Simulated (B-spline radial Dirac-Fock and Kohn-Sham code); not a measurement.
## X-ray scattering factor of Db⁶⁷⁺

System: the Db⁶⁷⁺ ion, configuration 1s2 2s2 2p6 3s2 3p6 3d10 4s2 4p6 4d2 (predicted ground configuration).

The run's input, task.json:

```json
{"items": [{
  "Z": 105,
  "q": 67,
  "cfg": [[1, 0, 2], [2, 0, 2], [2, 1, 6], [3, 0, 2], [3, 1, 6], [3, 2, 10], [4, 0, 2], [4, 1, 6], [4, 2, 2]],
  "A": 268,
  "rrms": 5.9599,
  "do": ["scatter"],
  "s": [0.0, 0.05, 0.1, 0.15, 0.2, 0.25, 0.3, 0.35, 0.4, 0.45, 0.5, 0.6, 0.7, 0.8, 0.9, 1.0, 1.1, 1.2, 1.4, 1.6, 1.8, 2.0, 2.5, 3.0, 3.5, 4.0, 5.0, 6.0],
  "pz": [0, 0.1, 0.2, 0.3, 0.4, 0.5, 0.6, 0.8, 1.0, 1.2, 1.4, 1.6, 1.8, 2.0, 2.5, 3.0, 4.0, 5.0, 7.0, 10.0, 15.0, 20.0, 30.0, 40.0, 60.0, 100.0],
  "hv_scatter": [1000, 2000, 10000, 17479.3, 20000, 30000, 100000, 200000]
}]}
```

Launch: `python xray_run.py task.json out`

These are calculated numbers from a radial finite-basis atomic code; the model is relativistic Hartree-Fock (Dirac-Fock) wave functions, averaged over the configuration. f₀ is the Fourier transform of the spherical electron density, S the Waller-Hartree incoherent function, and s = sin θ/λ.

```csv
s (Å⁻¹),f₀,S
0,38.000,0.000
0.05,37.981,0.018
0.1,37.925,0.072
0.15,37.831,0.160
0.2,37.700,0.284
0.25,37.534,0.440
0.3,37.332,0.628
0.35,37.096,0.847
0.4,36.826,1.094
0.45,36.525,1.368
0.5,36.194,1.665
0.6,35.448,2.324
0.7,34.600,3.051
0.8,33.669,3.830
0.9,32.668,4.642
1,31.615,5.473
1.1,30.526,6.311
1.2,29.416,7.146
1.4,27.192,8.779
1.6,25.041,10.340
1.8,23.033,11.816
2,21.210,13.203
2.5,17.514,16.262
3,14.825,18.741
3.5,12.738,20.762
4,10.980,22.495
5,8.182,25.439
6,6.383,27.826
```

f₀ starts at the number of electrons, 38, and has fallen to half at s ≈ 2.30 Å⁻¹. The sum of ⟨r²⟩ over the electrons is 1.023 bohr².
